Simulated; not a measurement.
Es2+, 97 electrons, occupied as [Hg] 5f12 6p5 (not the ground configuration).

All-electron calculation, Dirac Kohn-Sham, PBE, spin-unpolarised, spherical densities, point nucleus; open shells are shared between the two j in proportion to 2j + 1. Program: a radial shooting solver on a logarithmic mesh with Libxc functionals.

Energy parts (hartree):
part                       energy
total                 -34005.5356
kinetic                43766.5855
electron-nucleus      -89721.5030
Hartree                12499.8250
exchange-correlation    -550.4431

Orbitals (lengths in bohr, moments of r in powers of bohr):
orbital	occ.	eigenvalue (hartree)	<1/r>
1s1/2	2	-5107.612	142.0
2s1/2	2	-981.7720	36.48
2p1/2	2	-948.3033	36.29
2p3/2	4	-744.0552	24.82
3s1/2	2	-253.7480	13.12
3p1/2	2	-238.6447	12.99
3p3/2	4	-190.6712	9.940
3d3/2	4	-167.6950	9.844
3d5/2	6	-158.4237	9.283
4s1/2	2	-67.61477	5.621
4p1/2	2	-60.68618	5.497
4p3/2	4	-47.72370	4.455
4d3/2	4	-36.99875	4.282
4d5/2	6	-34.68915	4.084
4f5/2	6	-20.55643	3.843
4f7/2	8	-19.91921	3.769
5s1/2	2	-15.78406	2.543
5p1/2	2	-12.95752	2.425
5p3/2	4	-9.63841	2.026
5d3/2	4	-5.56026	1.805
5d5/2	6	-5.07078	1.725
5f5/2	5.14286	-0.68390	1.177
5f7/2	6.85714	-0.62026	1.136
6s1/2	2	-2.62960	1.048
6p1/2	1.66667	-1.80569	0.9249
6p3/2	3.33333	-1.30590	0.7524

The highest occupied level is 5f7/2 at -16.878 eV. The density falls to 0.001 e/bohr^3 at r = 3.61 bohr. Summed over all electrons, <r^2> = 53.46 bohr^2, which gives a Langevin (diamagnetic) susceptibility term of -42.3 x 10^-6 cm^3/mol.

The calculation behind this took 0.28 s of wall time on one thread (processor not recorded).
